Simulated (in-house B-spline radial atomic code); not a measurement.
A calculation on Sg V (Sg4+) (with a hole in an inner shell): its settings, and results tabulated from the run. All numbers are computed (Dirac-Hartree-Fock, average of the jj configuration; Fermi nucleus of rms radius 5.96664 fm) with a radial B-spline atomic code at the basis-set limit, not measured.

In the input, a minus or plus after the letter marks the j = l - 1/2 or j = l + 1/2 subshell.

Command:
```bash
python run_scf.py task.json out
```
Settings (nuclear radius in fm, mass in u):
```
Z                106
configuration    1s2 2s2 2p6 3s2 3p6 3d10 4s2 4p6 4d10 4f14 5s2 5p6 5d10 5f14 6s2 6p-2 6p+3 6d3
hamiltonian      dirac
method           hf
spin_polarised   False
nucleus          fermi
rms_radius       5.96664
atomic_mass      269.12849
speed_of_light   137.035999084
```

Output (hartree, bohr):
```
 radial grid: 72 intervals, B-splines of order 8, outer radius 40.8511 bohr

 iter        energy (Eh)    residual
    1      -40711.378102    3.22e+00
    2      -40718.598269    2.39e-01
    3      -40719.377711    1.06e-01
    4      -40719.440156    4.26e-02
    5      -40719.448592    1.04e-02
    6      -40719.449364    6.91e-04
    7      -40719.449370    2.39e-04
    8      -40719.449371    7.27e-05
    9      -40719.449371    1.44e-06
   10      -40719.449371    4.34e-07

 total energy                    -40719.44937
 kinetic                           54870.5580
 electron-nucleus                -109626.0276
 electron-electron                 14036.0203

 first-order corrections (not in the total)
   Gaunt                            71.4239
   retardation                      -7.3500
   frequency dependence             -1.9841
   self-energy                      65.0840
   Uehling                         -20.7909
   Wichmann-Kroll                    1.2679
   recoil                            0.0428

 orbital      occ     eigenvalue          <r>       <r^2>       <1/r>     <1/r^2>       r_max    small
 1s1/2      2.000     -6105.5073    0.0108774 0.000170397     162.551     82414.5    0.006084  1.79e-01
 2s1/2      2.000     -1217.5116    0.0446894  0.00244478       42.68     15191.2     0.03843  4.35e-02
 2p1/2      2.000     -1180.0648    0.0352882  0.00161813     42.8609     5249.89     0.02602  4.39e-02
 2p3/2      4.000      -886.9078    0.0475915  0.00276671     26.9012     1000.56     0.03694  3.45e-02
 3s1/2      2.000      -325.7374     0.117512   0.0159902     15.1738     3682.31      0.1097  1.52e-02
 3p1/2      2.000      -308.3313     0.109352   0.0141226     15.1237     1342.66      0.1005  1.52e-02
 3p3/2      4.000      -237.7993     0.131221   0.0200794     10.8917     261.315      0.1217  1.25e-02
 3d3/2      4.000      -211.1635     0.112356   0.0148332     10.7722     147.471     0.09262  1.23e-02
 3d5/2      6.000      -198.3840      0.11849     0.01637     10.0665     124.712     0.09799  1.17e-02
 4s1/2      2.000       -92.9608     0.252744   0.0723066     6.47358     1048.74      0.2431  5.80e-03
 4p1/2      2.000       -84.6776     0.249043   0.0708071     6.37488     381.131       0.238  5.71e-03
 4p3/2      4.000       -64.8340     0.288827   0.0948633     4.96523     76.8171      0.2768  4.71e-03
 4d3/2      4.000       -51.9531     0.281346   0.0912067     4.78781     42.1483      0.2633  4.47e-03
 4d5/2      6.000       -48.5525     0.292494   0.0983462     4.53742     35.7898      0.2738  4.23e-03
 4f5/2      6.000       -31.6124     0.273115   0.0862615     4.30324     22.2244      0.2262  3.86e-03
 4f7/2      8.000       -30.6483     0.278349   0.0894438     4.20992     21.1571      0.2307  3.77e-03
 5s1/2      2.000       -24.4829     0.510289    0.291274     2.93173     293.741      0.4906  2.05e-03
 5p1/2      2.000       -20.8707      0.52259    0.306886     2.82174     103.098       0.498  1.94e-03
 5p3/2      4.000       -15.5144     0.603622    0.409095      2.2877     21.0004      0.5725  1.55e-03
 5d3/2      4.000       -10.1842     0.649875    0.479281      2.0734     10.5271      0.5989  1.32e-03
 5d5/2      6.000        -9.3818     0.676062    0.518321     1.97243     8.90593      0.6218  1.23e-03
 5f5/2      6.000        -3.1815     0.839028    0.827024     1.55143     4.05579      0.6963  8.05e-04
 5f7/2      8.000        -3.0327     0.859738    0.869202       1.511      3.8122      0.7105  7.70e-04
 6s1/2      2.000        -5.4073      1.08741     1.32044     1.26379     65.9257       1.007  5.52e-04
 6p1/2      2.000        -4.1650      1.17351     1.54366     1.15804     20.9861        1.07  4.75e-04
 6p3/2      3.000        -3.1272      1.39841     2.18847    0.929957     3.98153       1.264  3.34e-04
 6d3/2      1.200        -1.7401      1.81433     3.72448     0.70195     1.40555       1.565  1.92e-04
 6d5/2      1.800        -1.6554      1.91082     4.12173    0.659802     1.14411       1.652  1.69e-04
```

Run time, properties included: 1.9 s on 1 thread of Arm Neoverse V1 (shared host).

For the Dirac Hamiltonian the kinetic term is c α·p + (β - 1)c².
